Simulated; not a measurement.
All-electron atom: Md42+ in [Kr] 4d10 4f13. Calculated with a radial shooting solver on a logarithmic mesh with Libxc functionals: scalar-relativistic Kohn-Sham, exchange-only LDA, spin-polarised, spherical densities, point nucleus; open shells are filled with parallel spins first (spin-orbit coupling, left out, can overturn this in heavy ions).

Unscreened Slater integrals over Kohn-Sham orbitals (hartree). They are taken over the spin-up orbitals.

integral,value
"F0(4f,4f)",3.1941
"F2(4f,4f)",1.6896
"F4(4f,4f)",1.1019
"F6(4f,4f)",0.80593
"F0(4f,4d)",3.0618
"F2(4f,4d)",1.5261
"F4(4f,4d)",0.99068
"G1(4f,4d)",1.5976
"G3(4f,4d)",1.0906
"G5(4f,4d)",0.79765
"F0(4f,4p)",3.0934
"F2(4f,4p)",1.5647
"G2(4f,4p)",1.2700
"G4(4f,4p)",0.92338
"F0(4d,4d)",2.9928
"F2(4d,4d)",1.5258
"F4(4d,4d)",1.0351
"F0(4d,4p)",3.0182
"F2(4d,4p)",1.5473
"G1(4d,4p)",1.9413
"G3(4d,4p)",1.2355
"F0(4p,4p)",3.0517
"F2(4p,4p)",1.5884

Derived for the open shells (J is the average intra-shell exchange parameter used in DFT+U). 4f: F4/F2 = 0.652, F6/F2 = 0.477, J = (286 F2 + 195 F4 + 250 F6)/6435 = 0.1398 hartree.

Run time: the calculation behind this took 0.21 s (wall time) on one thread (processor not recorded).
